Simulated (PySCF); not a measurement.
# Calculated NMR data

A single conformation, no relativistic terms, fast rotation and ring inversion assumed for equivalent nuclei, no solvent model. Shieldings: GIAO PBE0/pcSseg-1; geometry from GFN2-xTB; PySCF 2.14.

Chemical shifts δ = σref − σ; ¹H (31.72 ppm) and ¹³C (186.93 ppm) against TMS, all at this level. Where no couplings were computed, multiplicities follow the n + 1 count of equivalent neighbours, and m marks all less simple cases (inequivalent or close neighbours, rings, F or P nearby). Shifts are as computed. Against solution values, carbons near 30 ppm lie about +3 ppm off and those near 130 ppm about +5 ppm. Of 1211 compounds with measured shifts, 218 miss one by over three times the rms of a fit or turn the order of signals round; such compounds aren't used in these exercises. OH and NH positions are gas-phase values without hydrogen bonding to other molecules.

Compound 1 (C$_{8}$H$_{11}$N). ¹H NMR (600 MHz, computed): δ 7.72 (m, 2H), 7.60 (m, 2H), 7.54 (m, 1H), 3.68 (s, 2H), 2.76 (s, 3H), -0.06 (br s, 1H). ¹³C{¹H} NMR (computed): δ 147.0 (C), 135.4 (CH), 133.6 (CH), 132.7 (CH), 63.1 (CH2), 40.7 (CH3). Structure: SMILES CNCc1ccccc1.

Compound 2 (C$_{8}$H$_{11}$N). ¹H NMR (600 MHz, computed): δ 7.47 (m, 2H), 7.39 (m, 2H), 3.76 (s, 2H), 2.48 (s, 3H), 0.64 (br s, 2H). ¹³C{¹H} NMR (computed): δ 150.6, 141.3, 135.2, 132.6, 54.2, 23.9. Structure: 4-methylbenzylamine (SMILES Cc1ccc(CN)cc1).

Time and hardware: of two timed runs behind this (PBE0/pcSseg-1 NMR shielding; inputs of 20 atoms), the shorter took 34 s of wall time and the longer 40 s, on one thread (processor not recorded).
